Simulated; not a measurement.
Reactions of F$_{2}$H$_{4}$OSiSn (`[F][SnH]([F])[O][SiH3]`).

Isolated molecules relaxed with PBE0-D4/def2-TZVP; ΔE leaves out vibrations. CCSD(T)/CBS adds triple-zeta CCSD(T) − MP2 to the extrapolated MP2 energy (def2 sets, frozen cores). This one scheme is used for every species, atoms too. DFT in def2-TZVPP. Open shells (•) are unrestricted, without spin–orbit coupling. Spin–orbit coupling would lower the free atoms: a little for F, O, Si; strongly for Sn. Elements past krypton have def2 core potentials. Bonds to In, Sn are less sure, by a few kJ/mol each and by 10 to 20 or more in all where they break to atoms, as the def2 sets lack core-valence functions. Each species was taken in one conformer, which may not be the lowest.

```json
{"reaction": "`[F][SnH]([F])[O][SiH3]` + `[CH3][In]([NH2])[OH]` → `[CH3][In]([NH2])[O][SiH3]` + `[OH][SnH]([F])[F]`", "ωB97X-V (eV)": "-0.14", "PBE0-D4 (eV)": "-0.16", "HF/CBS(def2) (eV)": "-0.11", "CCSD/CBS(def2) (eV)": "-0.12", "CCSD(T)/CBS(def2) (eV)": "-0.13"}
{"reaction": "`[F][SnH]([F])[O][SiH3]` + `OC(F)(F)F` → `[F][SnH]([F])[O]C(F)(F)F` + `O[SiH3]`", "ωB97X-V (eV)": "0.15", "PBE0-D4 (eV)": "0.17", "HF/CBS(def2) (eV)": "0.23", "CCSD/CBS(def2) (eV)": "0.20", "CCSD(T)/CBS(def2) (eV)": "0.19"}
{"reaction": "`[F][SnH]([F])[O][SiH3]` → 2 F• + 4 H• + O• + Si• + Sn•", "ωB97X-V (eV)": "30.56", "PBE0-D4 (eV)": "29.54", "HF/CBS(def2) (eV)": "21.57", "CCSD/CBS(def2) (eV)": "30.20", "CCSD(T)/CBS(def2) (eV)": "30.71"}
{"reaction": "`[F][SnH]([F])[O][SiH3]` + `O[SiH](S)Cl` → `[SiH3]O[SiH](S)Cl` + `[OH][SnH]([F])[F]`", "ωB97X-V (eV)": "-0.04", "PBE0-D4 (eV)": "-0.05", "HF/CBS(def2) (eV)": "-0.01", "CCSD/CBS(def2) (eV)": "-0.02", "CCSD(T)/CBS(def2) (eV)": "-0.02"}
{"reaction": "`[F][SnH]([F])[O][SiH3]` + NH₃ → `[NH2][SnH]([F])[O][SiH3]` + H–F", "ωB97X-V (eV)": "0.56", "PBE0-D4 (eV)": "0.48", "HF/CBS(def2) (eV)": "0.67", "CCSD/CBS(def2) (eV)": "0.49", "CCSD(T)/CBS(def2) (eV)": "0.47"}
{"reaction": "`[F][SnH]([F])[O][SiH3]` → `[OH][SnH]([F])[F]` + `[SiH2]`", "ωB97X-V (eV)": "3.55", "PBE0-D4 (eV)": "3.47", "HF/CBS(def2) (eV)": "3.52", "CCSD/CBS(def2) (eV)": "3.47", "CCSD(T)/CBS(def2) (eV)": "3.48"}
{"reaction": "`[F][SnH]([F])[O][SiH3]` + H₂O → `[OH][SnH]([F])[F]` + `O[SiH3]`", "ωB97X-V (eV)": "0.12", "PBE0-D4 (eV)": "0.12", "HF/CBS(def2) (eV)": "0.19", "CCSD/CBS(def2) (eV)": "0.20", "CCSD(T)/CBS(def2) (eV)": "0.19"}
{"reaction": "`[F][SnH]([F])[O][SiH3]` + H–F → `[F][SnH]([F])[F]` + `O[SiH3]`", "ωB97X-V (eV)": "-0.14", "PBE0-D4 (eV)": "-0.11", "HF/CBS(def2) (eV)": "-0.14", "CCSD/CBS(def2) (eV)": "-0.03", "CCSD(T)/CBS(def2) (eV)": "-0.02"}
{"reaction": "`[F][SnH]([F])[O][SiH3]` + CH₃SH → `C[S][SnH]([F])[F]` + `O[SiH3]`", "ωB97X-V (eV)": "-0.23", "PBE0-D4 (eV)": "-0.35", "HF/CBS(def2) (eV)": "-0.07", "CCSD/CBS(def2) (eV)": "-0.21", "CCSD(T)/CBS(def2) (eV)": "-0.23"}
{"reaction": "`[F][SnH]([F])[O][SiH3]` + `C=C[Si](O)(O)O` → `C=C[Si](O)(O)O[SiH3]` + `[OH][SnH]([F])[F]`", "ωB97X-V (eV)": "-0.05", "PBE0-D4 (eV)": "-0.07", "HF/CBS(def2) (eV)": "-0.02", "CCSD/CBS(def2) (eV)": "-0.03", "CCSD(T)/CBS(def2) (eV)": "-0.03"}
```

Largest T1 diagnostic: 0.015, for `[F][SnH]([F])[F]`.

Wall times of runs on species here (2 to 15 atoms): PBE0-D4/def2-TZVPP single point (19 runs), 0.15 to 5.5 s each on 2 to 4 threads, plus one NVIDIA H100 GPU for 3 of the runs; wB97X-V/def2-TZVPP single point (19 runs), 0.4 to 14 s each on 2 to 4 threads, plus one NVIDIA H100 GPU for 3 of the runs; CCSD(T)/def2-TZVPP single point (19 runs), 0.25 s to 6.3 min each on 2 to 4 threads, plus one NVIDIA H100 GPU for 5 of the runs; PBE0-D4/def2-TZVP relaxation (19 runs), 0.76 s to 4.2 min each on 2 to 4 threads, plus one NVIDIA H100 GPU for 5 of the runs; PBE0-D4/def2-TZVP vibrational analysis (15 runs), 0.8 s to 3.7 min each on 2 to 4 threads, plus one NVIDIA H100 GPU for 2 of the runs. They ran on various AMD EPYC, Arm Neoverse and Intel Xeon processors (where recorded). Some hosts and some GPUs were shared, and the program was a development build.
